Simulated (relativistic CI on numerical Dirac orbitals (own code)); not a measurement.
Mc XC: sensitivity of the levels to the model

Base calculation: Dirac-Coulomb-Breit CI, separate exchange-only KLI orbitals for each configuration, model QED (radiative potential, 1s self-energy scaled to tabulated hydrogen-like ionisation energies up to Z = 110 and extrapolated), unscaled Slater integrals.

CI space (outside the closed core [Ne]): 3s2.3p6.3d8, 3s2.3p5.3d9, 3s2.3p4.3d10, 3s.3p6.3d9, 3p6.3d10, 3s2.3p6.3d7.4s, 3s.3p5.3d10, 3s2.3p6.3d7.4p, 3s2.3p6.3d7.4d, 3s2.3p4.3d9.4s, 3s2.3p5.3d8.4s, 3s2.3p6.3d7.4f, 3s2.3p6.3d6.4s2, 3s2.3p4.3d9.4p, 3s2.3p6.3d6.4s.4p, 3s2.3p5.3d8.4p, 3s2.3p4.3d9.4d, 3s2.3p6.3d6.4s.4d, 3s2.3p6.3d7.5s, 3s2.3p6.3d6.4p2, 3s2.3p5.3d7.4s2, 3s2.3p5.3d8.4d, 3s.3p5.3d9.4s, 3s2.3p6.3d7.5p, 3s2.3p5.3d8.4f, 3s2.3p6.3d6.4p.4d, 3s2.3p5.3d7.4s.4p, 3s2.3p6.3d7.5d, 3s.3p6.3d8.4s, 3s.3p5.3d9.4p, 3s2.3p6.3d7.5f, 3s2.3p6.3d7.5g, 3s2.3p5.3d7.4p2, 3s2.3p4.3d8.4s2, 3s2.3p6.3d7.6s, 3s.3p6.3d8.4p. Levels of other configurations are missing.

The lowest level and the first level of each name with at least 55 % of one term (blank where a level has no safe partner in the second run):

```csv
Level,Base (eV),Shift (eV)
3s2.3p6.3d8 3F_4,0.00,0.00
3s2.3p6.3d8 1S_0,57.02,+1.74
3s2.3p6.3d8 3F_3,540.15,-0.36
3s2.3p6.3d8 1G_4,563.06,-0.24
3s2.3p6.3d8 3P_1,569.43,0.00
3s2.3p6.3d8 3F_2,1093.04,-0.43
3s2.3p6.3d8 3P_0,1138.44,+0.61
3s2.3p5.3d9 3F°_4,1205.03,-0.58
3s2.3p5.3d9 3D°_3,1251.65,+0.30
3s2.3p5.3d9 1P°_1,1272.48,+0.91
3s2.3p5.3d9 3P°_0,1787.52,-0.05
3s2.3p4.3d10 3P_2,2467.45,-0.34
3s2.3p4.3d10 1S_0,2505.22,-1.90
3s2.3p6.3d7.4s 5F_4,4790.25,-0.83
3s2.3p6.3d7.4s 3H_6,4811.29,-1.11
3s2.3p6.3d7.4s 1H_5,4816.04,-0.76
3s2.3p6.3d7.4s 3P_0,4820.03,+0.40
3s2.3p6.3d7.4s 3F_2,4838.74,+0.19
3s2.3p6.3d7.4s 3D_1,4872.70,+1.42
3s.3p6.3d9 3D_3,4936.38,+1.23
3s.3p6.3d9 1D_2,4961.35,+2.52
3s2.3p5.3d9 3F°_2,4983.34,-0.51
```

At this charge energies of transitions that change n are usually good to better than 1 %, and those within a shell (Δn = 0) to a few per cent.

One thing was changed in a second run, which moved the levels as shown. Which?
A. one mean potential for all configurations
B. Breit term removed
C. QED terms removed
D. configuration mixing switched off

D. Configuration mixing switched off. Without mixing, levels that were pushed by configurations of the same parity and J return to their single-configuration places.

LS names give the leading component of a level, which can be under half, so a name can repeat, a term be missing and a line seem to break the LS rules.

Run times: of two timed runs behind this, the shorter took 13 s of wall time and the longer 14 s, on one thread (processor not recorded).
